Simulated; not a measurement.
Computed with an electronic-structure code on PBE0-D4/def2-TZVP structures; ΔE is electronic, products minus reactants. CBS: MP2 limit from def2 TZ/QZ plus the TZ coupled-cluster correction, frozen cores. This one scheme is used for every species. Functionals use def2-TZVPP. For Ga outer-core shells are correlated without core-valence functions, which leaves a few kJ/mol of doubt a bond. Scalar relativity is left out up to krypton. One conformer a species, not always the lowest.

`C[Si](O)(O)F` + `O[CH2][GaH2]` → `CO[CH2][GaH2]` + `O[SiH](O)F`  (substitution at a C–Si bond)

```json
{"species": "`C[Si](O)(O)F`", "r2SCAN0 energy (Eh)": "-581.03768"}
{"species": "`O[CH2][GaH2]`", "r2SCAN0 energy (Eh)": "-2041.07980"}
{"species": "`CO[CH2][GaH2]`", "r2SCAN0 energy (Eh)": "-2080.36701"}
{"species": "`O[SiH](O)F`", "r2SCAN0 energy (Eh)": "-541.71534"}
```

(1) Work out ΔE.

Largest T1 diagnostic among the species: 0.012.

Answers

(1) ΔE = (-2080.36701) + (-541.71534) − (-581.03768) − (-2041.07980) = 0.03513 Eh = +92.2 kJ/mol. CCSD(T)/CBS gives +89.6 kJ/mol.

From PBE to PBE0 (25 % exact exchange), in def2-TZVPP and without D4, ΔE moves by +3.2 kJ/mol. At CCSD(T), def2-SVP lies −20.6 kJ/mol from the extrapolated value and def2-TZVPP −3.5 kJ/mol.

Wall times of runs on species here: PBE0-D4/def2-TZVP vibrational analysis (4 runs), 54 s to 2.3 min each. They ran on 2 to 4 threads of various AMD EPYC, Arm Neoverse and Intel Xeon processors (where recorded), plus one NVIDIA H100 GPU for one of the runs. Some shared hosts and GPUs; development build.
